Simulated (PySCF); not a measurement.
Ga(H)2(OH)(PH3) (GaH₆OP), SMILES P.[OH][GaH2] (of its parts, which are bonded in the computed structure), neutral, multiplicity 1.

Coordinates come from a B3LYP-D3(BJ)/def2-SVP optimisation. The structure was generated by enumeration; whether it is a known compound was not checked.

Calculation: PBE/def2-TZVPD run with PySCF.

Isolated molecule, no solvent.

```yaml
total_energy: -2344.54807 hartree
highest_occupied_level: -6.35 eV
lowest_empty_level: -1.12 eV
orbital_gap: 5.22 eV
dipole_moment: 3.24 D
quadrupole, principal values (traceless, Buckingham form, about the centre of nuclear charge): -7.90, 0.79, 7.11 D·Å
mean_static_polarisability: 72.3 bohr³ (10.71 Å³)
polarisability_principal_values: 64.7, 66.2, 85.9 bohr³
```
